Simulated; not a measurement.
Results of a calculation; reference values are marked as such.
Species: Bh+. Configuration: [Rn] 5f14 6d4 7s2 (the NIST ground configuration). Level of theory: scalar-relativistic Kohn-Sham, PBE, spin-polarised, spherical densities, point nucleus; open shells are filled with parallel spins first (spin-orbit coupling, left out, can overturn this in heavy ions) (a radial shooting solver on a logarithmic mesh with Libxc functionals).

X-ray form factor f0, the Fourier transform of the density (f0(0) = 106):

sin(theta)/lambda (1/angstrom)  f0 (electrons)
0.05                                   104.720
0.1                                    101.308
0.15                                    96.691
0.2                                     91.673
0.25                                    86.693
0.3                                     81.919
0.4                                     73.169
0.5                                     65.586
0.6                                     59.173
0.8                                     49.296
1                                       42.219
1.25                                    35.768
1.5                                     30.781
2                                       22.929

Cost: the calculation behind this took 0.38 s (wall time) on one thread (processor not recorded).
